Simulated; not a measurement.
These are the eigenvalues of the occupied orbitals of an atom or ion with whole-number occupations (eV). All-electron calculation, scalar-relativistic Kohn-Sham, BLYP, spin-unpolarised, spherical densities, point nucleus. Program: a radial shooting solver on a logarithmic mesh with Libxc functionals.

orbital  eigenvalue
1s        -132384.3
2s        -25266.92
2p        -20542.67
3s        -6486.306
3p        -5192.689
3d        -4169.048
4s        -1702.963
4p        -1281.858
4d        -892.3848
4f        -490.9915
5s        -386.8327
5p        -253.4103
5d        -122.5468
6s         -56.6712
6p         -26.6466
5f          -5.5887

Which element is it, and in what charge state? The configuration may be excited.

Answer. Z = 97, berkelium, charge +1: Bk+ in [Rn] 5f10. The list shows which subshells hold electrons but not how many an open one holds; the 1s level, -4865 hartree, gives Z - s = 98.6 by -(Z - s)^2/2, which with screening and relativity narrows Z to a few neighbours, and the depths of the outer levels then fix element, charge and occupations together.

The calculation behind this took 0.22 s on one thread (processor not recorded).
